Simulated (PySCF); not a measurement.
**Telling isomers of C3H11NOSi2 apart by NMR**

Calculated, not measured (PySCF 2.14): geometry from GFN2-xTB, PBE0/pcSseg-1 with gauge-including orbitals. Averaged over atoms made equivalent by symmetry, fast rotation or ring inversion, single conformer, gas phase, non-relativistic Hamiltonian.

References, each an isolated molecule treated in the same way: TMS for ¹H and ¹³C. Where no couplings were computed, multiplicities follow the n + 1 count of equivalent neighbours, and m marks all less simple cases (inequivalent or close neighbours, rings, F or P nearby). Shifts are as computed. Against solution values, carbons near 30 ppm lie about +3 ppm off and those near 130 ppm about +5 ppm. Of 1309 compounds with measured shifts, 239 miss one by over three times the rms of a fit or turn the order of signals round; such compounds aren't used in these exercises. OH and NH positions are gas-phase values without hydrogen bonding to other molecules.

(1) Tabulate the signals of `CC(=O)[Si@](C)(N)[SiH3]`, `O[Si@@H]1C[SiH2]CCN1`, `C=C(C)[Si@H](N)O[SiH3]` and their relative energies.

(2) What is the quickest way to tell CC(=O)[Si@](C)(N)[SiH3] from O[Si@@H]1C[SiH2]CCN1?

(3) What is the quickest way to tell O[Si@@H]1C[SiH2]CCN1 from C=C(C)[Si@H](N)O[SiH3]?

(4) What is the quickest way to tell CC(=O)[Si@](C)(N)[SiH3] from C=C(C)[Si@H](N)O[SiH3]?

Results:

(1) 
```tsv
SMILES	carbon types	δC	δH	E rel. (kcal/mol)
CC(=O)[Si@](C)(N)[SiH3]	1×C 2×CH3	247.4, 39.7, 4.0	3.26 (s, 3H), 2.39 (s, 3H), 0.53 (s, 3H), 0.29 (br s, 2H)	39.4
O[Si@@H]1C[SiH2]CCN1	3×CH2	43.2, 15.5, -1.0	5.04 (m, 1H), 4.53 (m, 1H), 4.25 (m, 1H), 3.39 (m, 1H), 3.36 (m, 1H), 1.35 (br s, 1H), 0.96 (m, 1H), 0.95 (br s, 1H), 0.70 (m, 1H), -0.12 (m, 1H), -0.16 (m, 1H)	0.0
C=C(C)[Si@H](N)O[SiH3]	1×C 1×CH2 1×CH3	153.0, 131.2, 23.7	6.02 (br s, 1H), 5.59 (br s, 1H), 5.37 (s, 1H), 5.23 (s, 3H), 1.87 (s, 3H), 0.60 (br s, 2H)	5.4
```

Energies are electronic energies at PBE0/pcSseg-1 on these geometries, without zero-point or thermal terms, each for the one conformer computed, which needn't be the lowest.

(2) Both give the same number of carbon signals, but DEPT or the intensities differ. The first has a carbonyl carbon (C) at 247.4 ppm, the second an sp3 CH2 bonded to N at 43.2 ppm. In the proton spectra the most deshielded non-exchanging signals are 3.26 (s, 3H) and 5.04 (m, 1H).

(3) Both give the same number of carbon signals, but DEPT or the intensities differ. The first has an sp3 CH2 bonded to N at 43.2 ppm, the second a fully substituted alkene carbon (C) at 153.0 ppm. In the proton spectra the most deshielded non-exchanging signals are 5.04 (m, 1H) and 6.02 (br s, 1H).

(4) Both give the same number of carbon signals, but DEPT or the intensities differ. The first has a carbonyl carbon (C) at 247.4 ppm, the second a fully substituted alkene carbon (C) at 153.0 ppm. In the proton spectra the most deshielded non-exchanging signals are 3.26 (s, 3H) and 6.02 (br s, 1H).

Time and hardware: 3 timed runs behind this (PBE0/pcSseg-1 NMR shielding; inputs of 18 atoms) needed 34 to 61 s of wall time each, on one thread of Arm Neoverse N1 or Arm Neoverse V1. The hosts were shared with other jobs.
